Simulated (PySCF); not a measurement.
C₄H₆NO, charge -1, singlet, at a GFN2-xTB geometry (a state made from the parent by changing its charge) (in this run its highest filled SCF level lies above zero, so its values depend strongly on the basis, on diffuse functions most of all); MP2/STO-3G run with PySCF.

This input is right and runs as meant.

The PySCF input:
```python
from pyscf import gto, scf, mp

mol = gto.M(
    atom='''
O 
C  1 1.241147
C  2 1.583289 1 119.982802
C  3 1.516997 2 102.550871 1 -168.019049
C  4 1.554760 3 102.592675 2 -18.448978
N  2 1.300830 1 128.588331 3 179.486431
H  3 1.094503 4 112.235874 5 97.656687
H  3 1.091672 7 108.475414 4 -126.878850
H  4 1.094023 3 110.665666 8 -21.595811
H  4 1.094595 9 108.232845 3 -125.459492
H  5 1.108094 6 110.370536 2 107.035722
H  5 1.102518 11 106.479208 6 -119.930262
''',
    basis='sto-3g',
    charge=-1,
    spin=0,
    verbose=4,
)

mf = scf.RHF(mol)
mf.kernel()

pt = mp.MP2(mf)
pt.kernel()
print('E(MP2) = %.10f' % pt.e_tot)
mf.analyze()
```

It converges to -280.83748 Eh.

Edit:
```diff
     spin=0,
+    max_memory=4,
 )
```

### Question
What happens when this is run?

### Answer
max_memory was typed in GB, but PySCF reads MB. The program accepts it and gives the same energy as the correct input, -280.83748 Eh, so here the slip does no harm.

Edit:
```diff
     charge=-1,
-    spin=0,
+    spin=1,
 )
```

### Question
What happens when this is run?

### Answer
spin was given the multiplicity 2S+1, but PySCF reads 2S. The program stops before any SCF cycle: `RuntimeError: Electron number 46 and spin 1 are not consistent`.

Edit:
```diff
 C  2 1.583289 1 119.982802
-C  3 1.516997 2 102.550871 1 -168.019049
+C  3 1.516997 3 102.550871 1 -168.019049
 C  4 1.554760 3 102.592675 2 -18.448978
```

### Question
What does the program do after this edit?

### Answer
Row 4 names one atom for both the bond and the angle. The program stops before any SCF cycle: `numpy.linalg.LinAlgError: A singular matrix detected: slice(s) [0] are singular.`.

Edit:
```diff
 ''',
-    basis='sto-3g',
+    basis='so-3g',
     charge=-1,
```

### Question
What happens when this is run?

### Answer
The basis name is misspelt as so-3g. The program stops before any SCF cycle: `pyscf.lib.exceptions.BasisNotFoundError: so-3g`.
